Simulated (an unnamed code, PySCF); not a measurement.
Energy difference R1 → P1 + P2, each structure at its B3LYP-D3(BJ)/def2-TZVP stationary point, reached from a drawn start (curvature not checked).
R1, F4Ta (SMILES [F][Ta]([F])([F])[F]) (charge 0, multiplicity 2):
```tsv
atom	x (Å)	y (Å)	z (Å)
Ta	-0.0001	-0.0001	0.0005
F	1.2491	0.6167	1.2555
F	1.2490	-0.6247	-1.2506
F	-1.2437	0.6404	-1.2480
F	-1.2542	-0.6322	1.2428
```
P1, F3Ta (SMILES [F][Ta]([F])[F]) (charge 0, multiplicity 3):
```xyz
4

Ta     0.127    -0.031    -0.001
F      2.000     0.030    -0.013
F     -1.029     1.477     0.001
F     -1.097    -1.476     0.012
```
P2: F atom, charge 0, multiplicity 2.

```tsv
level	reaction energy (eV)	cost
HF/def2-TZVPP	4.359	-
HF/def2-QZVPP	4.376	-
SVWN5/def2-TZVPP	7.566	×0.5
BLYP/def2-TZVPP	6.491	×0.9
revPBE/def2-TZVPP	6.291	×1
r2SCAN/def2-TZVPP	6.427	×2
B97M-V/def2-TZVPP	6.485	×3
B3LYP/def2-TZVPP	6.279	×1
PBE0/def2-TZVPP	6.198	×1
BHLYP/def2-TZVPP	5.845	×2
M06-2X/def2-TZVPP	6.202	-
wB97X-V/def2-TZVPP	6.456	×5
wB97M-V/def2-TZVPP	6.365	×5
SCS-MP2/def2-TZVPP	6.500	-
SCS-MP2/def2-QZVPP	6.593	-
CCSD/def2-SVP	5.881	-
CCSD/def2-TZVPP	6.082	-
CCSD(T)/def2-SVP	6.007	×4
CCSD(T)/def2-TZVPP	6.261	×50
MP2/CBS(def2-TZVPP, def2-QZVPP) + ΔCCSD(T)/def2-TZVPP	6.383	×60
```

P less R. No zero-point or thermal terms; open shells are unrestricted; no spin–orbit coupling. The spin states of the d-block species are the ones drawn and need not be the lowest.

Frozen-core correlation throughout. CBS: X⁻³ extrapolation of the correlation energy, Hartree–Fock from the larger set.

Codes used: unnamed code (Gaussian orbitals); PySCF for M06-2X. Each number belongs to the level named beside it. Elements past Kr take the def2 small-core potentials, without spin–orbit coupling.

Costs are rough ratios of core time to PBE/def2-TZVPP (about 15 s over the structures, on one shared machine); a dash marks a level with no comparable run of its own.

The unnamed code is a quantum-chemistry and plane-wave program.
